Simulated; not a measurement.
Results of a calculation; reference values are marked as such.
Db2+, 103 electrons, occupied as [Rn] 5f14 6d2 7s1. Level of theory: scalar-relativistic Kohn-Sham, PBEsol, spin-polarised, spherical densities, finite nucleus; open shells are filled with parallel spins first (spin-orbit coupling, left out, can overturn this in heavy ions); Fermi nuclear charge, rms radius 5.96 fm (estimated from 0.836 A^(1/3) + 0.57 fm) (a radial shooting solver on a logarithmic mesh with Libxc functionals).

Normalised radial functions P(r) = r R(r), r in bohr:

```
   r/bohr * 6d up (the largest magnitude, 0.755, reaches the edge; | marks zero)
 0.001419                             *
 0.001939                             *
 0.002648                             *
 0.003618                             *
 0.004943                             *
 0.006753                             *
 0.009152                             *
   0.0125                             *
  0.01708                             |*
  0.02334                             |*
  0.03188                             |  *
  0.04355                             |   *
   0.0595                             |     *
  0.08129                             |     *
    0.111                             |  *
   0.1505                          *  |
   0.2056                     *       |
   0.2809                        *    |
   0.3837                             |    *
   0.5243                             |           *
   0.7162                             |     *
   0.9785                    *        |
    1.337      *                      |
    1.826  *                          |
    2.475       *                     |
    3.381                *            |
    4.619                        *    |
    6.311                            *|
    8.621                             *
```

6d up: eigenvalue -19.528 eV, 3 radial nodes at r = 0.129, 0.335, 0.818 bohr, <r> = 2.16 bohr, 90 % of the charge inside 3.24 bohr.

Timing: the calculation behind this took 0.38 s of wall time on one thread (processor not recorded).
